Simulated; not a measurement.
Isolated molecules relaxed with PBE0-D4/def2-TZVP; ΔE leaves out vibrations. CCSD(T)/CBS adds triple-zeta CCSD(T) − MP2 to the extrapolated MP2 energy (def2 sets, frozen cores). DFT in def2-TZVPP. B3LYP here is the variant with VWN-RPA as its local correlation; programs differ in this. Each species was taken in one conformer, which may not be the lowest.

Reaction (redistribution): `OBNCS` + `BCCl` → `OBCCl` + `BNCS`

```tsv
level	ΔE (kJ/mol)	difference from CCSD(T)/CBS
PBE-D4	-56.0	-2.1
r2SCAN-D4	-53.1	0.8
ωB97X-V	-50.9	3.0
ωB97M-V	-52.9	1.0
B2PLYP	-54.7	-0.8
r2SCAN	-53.5	0.4
B3LYP	-54.9	-1.0
HF/def2-QZVPP	-44.8	9.1
MP2/def2-QZVPP	-53.6	0.3
CCSD/CBS(def2)	-52.1	1.8
CCSD(T)/CBS	-53.9	0
```

Largest T1 diagnostic among the species: 0.013.

From PBE to PBE0 (25 % exact exchange), in def2-TZVPP and without D4, ΔE moves by +3.5 kJ/mol. In def2-TZVPP, CCSD(T) changes the Hartree–Fock value by −9.9 kJ/mol (the triples alone add −1.8 kJ/mol) and MP2 changes it by −9.2 kJ/mol.

CCSD(T)/CBS has its own doubt, a few kJ/mol and more with outer-core shells, so smaller differences from it don't rank the levels.

Wall times of runs on species here (7 to 11 atoms): PBE-D4/def2-TZVPP single point (4 runs), 1.6 to 4 s each on 2 to 4 threads; PBE0-D4/def2-TZVP vibrational analysis (3 runs), 53 s to 2.9 min each on 2 threads. They ran on various Arm Neoverse and Intel Xeon processors. The hosts were shared with other jobs. The program was a development build.
